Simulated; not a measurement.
Exchange energies: the exact (Fock) value of the Kohn-Sham orbitals and density-functional approximations, as 100 (|E| - |E exact|)/|E exact|, negative where the magnitude is too small. Species: Cu [Ar] 3d10 4s1; Mo [Kr] 4d5 5s1; Fr [Rn] 7s1; Cr [Ar] 3d5 4s1. Method: non-relativistic Kohn-Sham, LDA (Slater exchange, Perdew-Wang correlation), spin-polarised, spherical densities, point nucleus; computed with a radial shooting solver on a logarithmic mesh with Libxc functionals. Every spin shell is full or empty, so the densities are truly spherical. Functionals are evaluated on that one density, not self-consistently.

| functional | Cu | Mo | Fr | Cr |
|---|---|---|---|---|
| exact (hartree) | -65.4876 | -119.722 | -394.238 | -47.5747 |
| LDA | -5.60 | -5.16 | -3.70 | -6.40 |
| B88 | +0.57 | +0.09 | +0.03 | +0.36 |
| revPBE | +0.30 | -0.22 | -0.30 | +0.13 |
| RPBE | +0.39 | -0.16 | -0.27 | +0.23 |
| PW86 | +0.69 | -0.04 | -0.45 | +0.62 |
| OPTX | +1.13 | +1.08 | +1.94 | +0.70 |
| AM05 | -5.05 | -4.77 | -3.52 | -5.72 |
| SOGGA | -2.27 | -2.37 | -1.78 | -2.71 |
| B86b | +0.60 | +0.07 | -0.04 | +0.41 |
| EV93 | +0.72 | -0.14 | -0.58 | +0.82 |
| APBE | +1.00 | +0.41 | +0.19 | +0.84 |
| TPSS | +0.48 | -0.16 | -0.48 | +0.39 |
| revTPSS | -0.27 | -0.83 | -0.93 | -0.35 |
| MVS | +0.32 | +0.07 | +0.03 | +0.11 |

Time and hardware: 4 timed runs behind this took 0.25 to 0.45 s of wall time each, on one thread (processor not recorded).
